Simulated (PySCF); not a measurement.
Compound: C7H10.
SMILES with atom numbers: `[CH2:1]=[C:2]([CH3:3])[C:4]1=[CH:5][CH2:6][CH2:7]1` (hydrogens: H8, H9 on C1; H10, H11, H12 on C3; H13 on C5; H14, H15 on C6; H16, H17 on C7)

Structure used (GFN2-xTB), in Å, numbered top down from 1:
```
atom  x, y, z in Å
C1    -1.327   -1.244   -1.013
C2    -0.981   -0.106   -0.412
C3    -1.832    1.128   -0.468
C4     0.251    0.005    0.334
C5     0.857    0.984    1.025
C6     2.037    0.140    1.406
C7     1.348   -0.998    0.611
H8    -2.244   -1.336   -1.572
H9    -0.705   -2.122   -0.965
H10   -1.274    1.946   -0.920
H11   -2.112    1.433    0.540
H12   -2.735    0.952   -1.048
H13    0.621    2.008    1.249
H14    2.994    0.467    0.999
H15    2.150   -0.049    2.473
H16    1.049   -1.856    1.210
H17    1.895   -1.340   -0.265
```

The calculation used B3LYP/def2-SVPD in PySCF (dipole) on a GFN2-xTB geometry, gas phase.

Take the most abundant isotopes and a rigid rotor. The values belong to one conformer with, in the numbering `[CH2:1]=[C:2]([CH3:3])[C:4]1=[CH:5][CH2:6][CH2:7]1`, C1–C2–C4–C5 180°.

Problem. Give the principal moments of inertia and the rotational constants in GHz.

Solution. Ia = 92.26, Ib = 256.03, Ic = 338.80 u·Å²; 505379 MHz·u·Å²/I gives 5478, 1974 and 1492 MHz, that is A = 5.4780, B = 1.9739, C = 1.4917 GHz.

Problem. What kind of rotor is it?

Solution. An asymmetric top: κ = (2 × 1974 − 5478 − 1492)/(5478 − 1492) = -0.76.

Problem. Is it planar, by Δ = Ic − Ia − Ib?

Solution. Not planar: Δ = Ic − Ia − Ib = -9.48 u·Å². For a rigid frame Δ = −2 Σ m c², so Σ m c² = 4.74 u·Å² lies off the ab plane, practically all of it from hydrogen. The atom farthest from that plane is 0.89 Å away.

Problem. Where do the levels up to J = 4 lie, in cm⁻¹?

Solution. Above 0(0,0):
J = 1: 1(0,1) 0.1156, 1(1,1) 0.2325, 1(1,0) 0.2486
J = 2: 2(0,2) 0.3452, 2(1,2) 0.4476, 2(1,1) 0.4959, 2(2,1) 0.8465, 2(2,0) 0.8481
J = 3: 3(0,3) 0.6859, 3(1,3) 0.7693, 3(1,2) 0.8658, 3(2,2) 1.1933, 3(2,1) 1.2010, 3(3,1) 1.8189, 3(3,0) 1.8190
J = 4: 4(0,4) 1.1336, 4(1,4) 1.1967, 4(1,3) 1.3569, 4(2,3) 1.6545, 4(2,2) 1.6768, 4(3,2) 2.2841, 4(3,1) 2.2848, 4(4,1) 3.1561, 4(4,0) 3.1561
The levels of one J sum to (2J + 1)J(J + 1)(A + B + C)/3.

Problem. Which types of transition are allowed, and where do some lines up to J = 2 fall?

Solution. The dipole components are |μa| = 0.09 D, |μb| = 0.24 D, |μc| = 0.00 D; the mirror of this Cs structure is the ab plane, so μc vanishes by symmetry and there are no c-type lines. The squared components, which scale the intensities, stand as 0.16 : 1.00 (a : b). Some lines, for components of 0.1 D or more:

```csv
type,branch,"J(Ka,Kc)",MHz,lower level (cm⁻¹)
b,R,"2(0,2) ← 1(1,1)",3381,0.232
b,Q,"1(1,0) ← 1(0,1)",3986,0.116
b,Q,"2(1,1) ← 2(0,2)",4515,0.345
b,R,"1(1,1) ← 0(0,0)",6970,0.000
b,R,"2(1,2) ← 1(0,1)",9953,0.116
b,Q,"2(2,0) ← 2(1,1)",10559,0.496
b,Q,"2(2,1) ← 2(1,2)",11959,0.448
b,R,"2(2,1) ← 1(1,0)",17926,0.249
b,R,"2(2,0) ← 1(1,1)",18454,0.232
```

Problem. Estimate the classical rotational partition function at 10 K, 200 K and 298.15 K.

Solution. Point group Cs, symmetry number σ = 1; q = (√π/σ)·√((kT/h)³/(ABC)), k/h = 20836.6 MHz/K: 1330 at 10 K, 119000 at 200 K, 216000 at 298.15 K.

Not checked by GFN2-xTB frequencies. No vibrational averaging or centrifugal distortion is included, and the geometry carries the error of its method. A rigid rotor knows nothing of internal rotation, which can split or shift real lines.

Timing: the TDDFT B3LYP/def2-SVPD run behind this (17 atoms in its input) took 43 s of wall time on one thread (processor not recorded).
